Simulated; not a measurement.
Reactions of C₂H₇InSe (`[CH3][In]([CH3])[SeH]`).

Computed with an electronic-structure code on PBE0-D4/def2-TZVP structures; ΔE is electronic, products minus reactants. CBS: MP2 limit from def2 TZ/QZ plus the TZ coupled-cluster correction, frozen cores. This one scheme is used for every species. Elements past krypton have def2 core potentials. For Hf, I, In, Se outer-core shells are correlated without core-valence functions, which leaves a few kJ/mol of doubt a bond. Scalar relativity is left out up to krypton. Each species was taken in one conformer, which may not be the lowest.

Q: Order these by ΔE at CCSD(T)/CBS, lowest first. (Best estimate.)
A. `[CH3][In]([CH3])[SeH]` + HCl → `[CH3][In]([Cl])[SeH]` + CH₄
B. `[CH3][In]([CH3])[SeH]` + H–F → `[CH3][In]([F])[SeH]` + CH₄
C. `[CH3][In]([CH3])[SeH]` + `[CH3][In]([F])[I]` → `[CH3][In]([F])[SeH]` + `[CH3][In]([CH3])[I]`
D. `[CH3][In]([CH3])[SeH]` + `[OH][Hf]([OH])([OH])[F]` → `[OH][Hf]([OH])([F])[SeH]` + `[CH3][In]([CH3])[OH]`
E. `[CH3][In]([CH3])[SeH]` + `C#CC(=C)C` → `C#[C][In]([CH3])[CH3]` + `C=C(C)[SeH]`
F. `[CH3][In]([CH3])[SeH]` + H–F → `[CH3][In]([CH3])[F]` + H₂Se
G. `[CH3][In]([CH3])[SeH]` + `O[Si](O)(O)F` → `O[Si](O)(F)[SeH]` + `[CH3][In]([CH3])[OH]`

A: A (-150.7 kJ/mol), B (-92.6 kJ/mol), C (-9.5 kJ/mol), F (+41.5 kJ/mol), D (+101.8 kJ/mol), E (+122.2 kJ/mol), G (+138.3 kJ/mol).

Largest T1 diagnostic: 0.015, for `[OH][Hf]([OH])([OH])[F]`.

Wall times of runs on species here (2 to 12 atoms): PBE0-D4/def2-TZVP relaxation (18 runs), 0.65 s to 2.4 min each; PBE0-D4/def2-TZVP vibrational analysis (17 runs), 1.2 s to 4.1 min each. They ran on 2 to 4 threads of various AMD EPYC, Arm Neoverse and Intel Xeon processors (where recorded). Some hosts were shared, so the times are rough. The program was a development build.
